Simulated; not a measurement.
The numbers below are computed, except where a source is named.
Problem. Ionisation of the polonium ion Po30+, [Kr] 4d10 4f8, to Po31+, [Kr] 4d10 4f7, under several functionals. Scalar-relativistic Kohn-Sham, spin-polarised, spherical densities, finite nucleus; open shells are filled with parallel spins first (spin-orbit coupling, left out, can overturn this in heavy ions); a radial shooting solver on a logarithmic mesh with Libxc functionals. Known Delta-SCF values: SOGGA 1108.5 eV; HCTH/407 1113.1 eV. What does B86b exchange with PBE correlation give, and what is its highest occupied eigenvalue?

Solution. 1108.7 eV by Delta-SCF; the 4f eigenvalue is -1080.7 eV. NIST: 1120 eV (theoretical).

Run times: 12 timed runs behind this took 0.15 to 0.17 s of wall time each (median 0.15 s), on one thread (processor not recorded).
